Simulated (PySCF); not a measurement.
Structure revision by computed shifts

A compound C5H10OSi gives the data below (simulated from a calculation) and was assigned the structure `C=CO/C([SiH3])=C/C`.

¹³C{¹H} NMR (computed): δ 152.6 (CH), 151.6 (C), 134.2 (CH2), 101.0 (CH2), 26.5 (CH3).

¹H NMR (500 MHz, computed): δ 6.63 (m, 1H), 6.12 (br s, 1H), 5.58 (br s, 1H), 5.13 (s, 2H), 4.93 (m, 1H), 4.54 (m, 1H), 2.17 (s, 3H).

- coordinates at the GFN2-xTB level
- shielding tensors at PBE0/pcSseg-1 (GIAO)
- program: PySCF 2.14
- one computed conformer, rapidly exchanging positions averaged, no solvent, relativity neglected

References, each an isolated molecule treated in the same way: ¹H, ¹³C against TMS.

**Question.** Compare with the shifts computed for the proposed structure, pairing carbons in order of shift.

**Answer.** Atoms are numbered as in `[CH2:1]=[CH:2][O:3]/[C:4]([SiH3:5])=[CH:6]/[CH3:7]`. Each H is labelled by its parent atom.

| atom | computed for proposal | given list | difference |
| --- | --- | --- | --- |
| C4 | 159.0 | 152.6 | +6.4 |
| C2 | 155.8 | 151.6 | +4.2 |
| C6 | 121.9 | 134.2 | -12.3 |
| C1 | 98.3 | 101.0 | -2.7 |
| C7 | 18.1 | 26.5 | -8.4 |

The rms difference is 7.6 ppm and the largest -12.3 ppm at C6 (β carbon of an enol-ether or enamine type C=C). The carbon types in order of shift don't match either: C, CH, CH, CH2, CH3 for the proposal against CH, C, CH2, CH2, CH3 in the data. The proposal doesn't fit.

**Question.** Which isomer fits?

**Answer.** `InChI=1S/C5H10OSi/c1-4-6-7-5(2)3/h4H,1-2,7H2,3H3`.

- Carbon types of the structure: 1 × C, 1 × CH, 2 × CH2, 1 × CH3, leaving 2 H on heteroatoms.
- δC 152.6: alkene carbon bearing oxygen; an sp2 carbon further deshielded by the attached heteroatom.
- δC 151.6: fully substituted alkene carbon; an sp2 carbon of a C=C bond.
- δC 134.2: terminal =CH2 carbon; as expected for a trigonal carbon in a double bond.
- δC 101.0: β carbon of an enol-ether or enamine type C=C; the O or N lone pair pushes π density onto this β carbon and shields it.

The data come from this structure; uniqueness wasn't tested.

Shifts are as computed. Against solution values, carbons near 30 ppm lie about +3 ppm off and those near 130 ppm about +5 ppm. Of 1309 compounds with measured shifts, 239 miss one by over three times the rms of a fit or turn the order of signals round; such compounds aren't used in these exercises. Multiplicities follow the n + 1 count of equivalent neighbours, as no J values were calculated; m marks all less simple cases, F and P coupling included.

Time and hardware: of two timed runs behind this (PBE0/pcSseg-1 NMR shielding; inputs of 17 atoms), the shorter took 24 s of wall time and the longer 26 s, on one thread of Arm Neoverse V1. The hosts were shared with other jobs.
